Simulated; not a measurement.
**One arrangement of a pair**

The pair of C2H6O (SMILES CCO, atoms 1–9) and SbH3 (SMILES [SbH3], atoms 10–13), both closed shells, in one local arrangement (a lower one may exist), relaxed at PBE0-D4/def2-TZVP:

C1  (0.461, -0.009, -2.275)
C2  (-0.067, 0.365, -0.909)
O3  (-0.314, -0.765, -0.091)
H4  (0.594, 0.883, -2.894)
H5  (-0.231, -0.684, -2.784)
H6  (1.432, -0.506, -2.200)
H7  (-1.029, 0.875, -0.997)
H8  (0.623, 1.059, -0.408)
H9  (0.509, -1.252, 0.010)
Sb10  (-1.109, 0.163, 2.786)
H11  (0.411, 0.840, 2.400)
H12  (-0.453, -1.407, 2.903)
H13  (-0.826, 0.436, 4.459)
(Å)

Program: an electronic-structure code. Basis: def2-TZVPPD, with def2-QZVPPD for the basis limit. Cores are frozen in the correlated methods. Filled d shells of the heavier atoms are correlated. Core potentials replace the inner electrons of the atoms past krypton. The def2 sets are not built for correlating such inner shells, so the correlated values are less sure here. B3LYP uses VWN-RPA correlation. Extrapolation: Hartree–Fock as exp(−7.88 √X), correlation as X^−2.97. Interaction energies count from these two fragments, frozen as in the pair, with the counterpoise correction; negative means bound.

Q: What is the interaction energy by CCSD(T) at an estimated basis limit (MP2 extrapolated from triple and quadruple zeta, plus CCSD(T) − MP2 in triple zeta)? (Judge from chemistry; the value comes from the calculation.)

A: Computed: -3.02 kcal/mol. Hartree–Fock alone gives -0.37 kcal/mol at the basis limit. It counts from the two fragments frozen as in the pair.

The same quantity by other methods in triple zeta, and each one's difference from that estimate:
| method | E_int (kcal/mol) | difference |
| --- | --- | --- |
| PBE-D4 | -3.33 | -0.31 |
| revPBE-D4 | -3.35 | -0.33 |
| BLYP-D4 | -3.31 | -0.29 |
| r2SCAN-D4 | -3.03 | 0.00 |
| B97M-V | -3.50 | -0.48 |
| PBE0-D4 | -3.23 | -0.20 |
| B3LYP-D4 | -3.37 | -0.35 |
| HSE06-D4 | -3.18 | -0.16 |
| wB97X-V | -3.15 | -0.13 |
| wB97M-V | -3.27 | -0.25 |
| B2PLYP | -1.69 | 1.33 |
| HF | -0.34 | 2.68 |
| MP2 | -2.85 | 0.17 |
| CCSD | -2.19 | 0.83 |
| CCSD(T) | -2.59 | 0.43 |
Differences are method less estimate.

Q: Which atoms make the shortest contact between the fragments?

A: H8 and H11, 2.82 Å apart.

Basis-set superposition shift (counterpoise-corrected less uncorrected): CCSD(T) 1.12; MP2 1.13; HF 0.04; PBE0-D4 0.04; wB97M-V 0.06 kcal/mol.

T1 diagnostic: at most 0.015.

For scale, one of the runs: CCSD(T)/def2-TZVPPD, 323 basis functions, launched by `dft run in.yaml --threads 2 --pin off --events-out ev --progress --plain --max-ram 22528MiB --backend cuda --devices 0, --max-vram 18GiB`. Time: 11 s of wall clock on 2 CPU threads of an AMD EPYC 7R13 and a share of one NVIDIA H100; the host was shared. Peak host memory: 1.1 GiB.
